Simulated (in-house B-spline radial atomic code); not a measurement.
Successive ionisation energies of fermium; each step leads to the configuration of the next row (after the last: bare). NIST's values go from ground level to ground level; the uncertainty of those that are theory runs from under 0.1 % in few-electron ions to several per cent in heavy many-electron ones. Computed with an all-electron radial atomic-structure program (B-spline basis): non-relativistic Hartree-Fock, average of the configuration, point nuclei.

This level leaves out relativity, spin-orbit splitting included, which matters for heavy ions.

```
  ion  configuration  ionisation energy (eV)  tabulated value (eV)  computed minus tabulated (eV)  highest orbital  largest mean radius (bohr)
Fm85+   [Ne] 3s2 3p3                 11996.4                 12390                           -394               3p                     0.14499
Fm86+   [Ne] 3s2 3p2                 12168.0                 14180                          -2012               3p                     0.14462
Fm87+   [Ne] 3s2 3p1                 12340.5                 14400                          -2059               3p                     0.14424
Fm88+       [Ne] 3s2                 12667.4                 14800                          -2133               3s                     0.14387
Fm89+       [Ne] 3s1                 12837.1                 15000                          -2163               3s                     0.14345
Fm90+   [He] 2s2 2p6                 29679.4                 30300                           -621               2p                    0.062039
Fm91+   [He] 2s2 2p5                 30130.2                 30800                           -670               2p                    0.061851
Fm92+   [He] 2s2 2p4                 30583.8                 31300                           -716               2p                    0.061664
Fm93+   [He] 2s2 2p3                 31040.2                 31800                           -760               2p                    0.061477
Fm94+   [He] 2s2 2p2                 31499.4                 38400                          -6901               2p                    0.061292
Fm95+   [He] 2s2 2p1                 31961.4                 39100                          -7139               2p                    0.061108
Fm96+       [He] 2s2                 32534.8                 40000                          -7465               2s                    0.060924
Fm97+       [He] 2s1                 32938.4               40482.2                          -7544               2s                    0.060755
Fm98+            1s2                134359.2                158171                         -23812               1s                    0.015056
Fm99+            1s1                136056.9                160808                         -24751               1s                       0.015
```

Question: Where is the largest jump?

Answer: From Fm97+ to Fm98+, by a factor of 4.08 (32938 to 134360 eV); the highest orbital goes from 2s to 1s.

Cost: 15 timed runs behind this took 0.02 to 0.04 s of wall time each (median 0.02 s), on one thread (processor not recorded).
